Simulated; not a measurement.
H₄F₂GaN (SMILES N.[F][GaH][F]), singlet, at a GFN2-xTB geometry (such geometries of metal compounds can be far from the true shape), with bond 6-5 at 2.4 times its length; SC-NEVPT2/6-31G, CASSCF(2,3).

The input:
Input:
```yaml
crystal:
  periodic: [false, false, false]
  atoms:
    - {symbol: Ga, position_ang: [0.08781740, -0.27134753, 0.34393349]}
    - {symbol: H, position_ang: [0.84220170, -1.34366563, 1.06206363]}
    - {symbol: F, position_ang: [0.32623103, 1.38399714, 0.86604622]}
    - {symbol: F, position_ang: [-1.52402718, -0.64938773, -0.22841044]}
    - {symbol: N, position_ang: [0.71106185, 0.26808500, -1.64981840]}
    - {symbol: H, position_ang: [1.11741951, -1.44339237, -3.34282028]}
    - {symbol: H, position_ang: [1.48756085, 0.92707319, -1.64210400]}
    - {symbol: H, position_ang: [-0.12974680, 0.78531652, -1.91665494]}
basis:
  gaussian:
    orbitals: 6-31G
magnetization: {spin_polarized: false}
correlation: {method: sc_nevpt2, electrons: all, active_space: {window: {electrons: 2, orbitals: 3}}}
```

It wrote (shortened):

```
Functional definition: HF
675 factors; integrals over basis functions are off by at most 5.3e-4 eV
mean field evaluation 1: about -59270.2162 eV, gradient 5.0e1 eV
mean field evaluation 2: about -59270.2229 eV, gradient 5.0e1 eV
mean field evaluation 4: about -59276.4960 eV, gradient 7.8e0 eV
mean field evaluation 8: about -59276.7454 eV, gradient 3.0e-1 eV
mean field evaluation 16: about -59273.1108 eV, gradient 1.1e1 eV
mean field -59276.74596428 eV, -2178.3802349657 hartree, gradient 1.9e-6 eV, S^2 0.000000; 1 other end points of the search recorded, 0 dependent functions left out; unrestricted orbitals would lower it
reference -59276.74596428 eV, -2178.3802349657 hartree; 30, 30 occupied and 34, 34 virtual orbitals, 675 factors
state -59279.97885536 eV, -2178.4990415215 hartree
state -59279.97885536 eV, -2178.4990415215 hartree; corrected -59296.53603920 eV, -2179.1075068051 hartree
WARN: 1 active orbitals are nearly empty or full. The corrections depend on them more than the energy does, and are more stable in an active space without them
Total energy: -59296.53603920 eV, -2179.1075068051 hartree
```
